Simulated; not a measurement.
Values are calculated unless marked as measured or tabulated.
Ionisation of neutral berkelium, [Rn] 5f9 7s2, to [Rn] 5f9 7s1 as the strength of local exchange is varied. Level of theory: scalar-relativistic Kohn-Sham, Slater X-alpha exchange (alpha = 2/3 is LDA exchange), no correlation, spin-polarised, spherical densities, finite nucleus; open shells are filled with parallel spins first (spin-orbit coupling, left out, can overturn this in heavy ions); Fermi nuclear charge, rms radius 5.82 fm (estimated from 0.836 A^(1/3) + 0.57 fm) (a radial shooting solver on a logarithmic mesh with Libxc functionals).

alpha  E(Bk) (hartree)  exchange (hartree)  IE (eV)  -e of the level emptied (eV)  <r> of it (bohr)
0.667      -32022.5731           -494.3502    5.326                    3.122 (7s)             4.147
0.68       -32032.2962           -504.1481    5.381                    3.178 (7s)             4.132
0.836      -32149.2183           -622.2007    6.068                    3.896 (7s)             3.961
0.974      -32253.0249           -727.3654    6.726                    4.594 (7s)             3.819
0.99       -32265.0832           -739.6029    6.805                    4.678 (7s)             3.803
1.001      -32273.3760           -748.0215    6.859                    4.736 (7s)             3.792
1.021      -32288.4595           -763.3392    6.959                    4.843 (7s)             3.773
1.043      -32305.0599           -780.2054    7.070                    4.962 (7s)             3.752

NIST Atomic Spectra Database: 6.198 eV (measured). The Delta-SCF value meets it near alpha = 0.86. Open shells are spherical and high-spin; term and fine-structure splittings are not resolved. Spin-orbit splitting is averaged out at the scalar-relativistic level.

Timing: 16 timed runs behind this needed 0.43 to 0.58 s of wall time each (median 0.45 s), on one thread (processor not recorded).
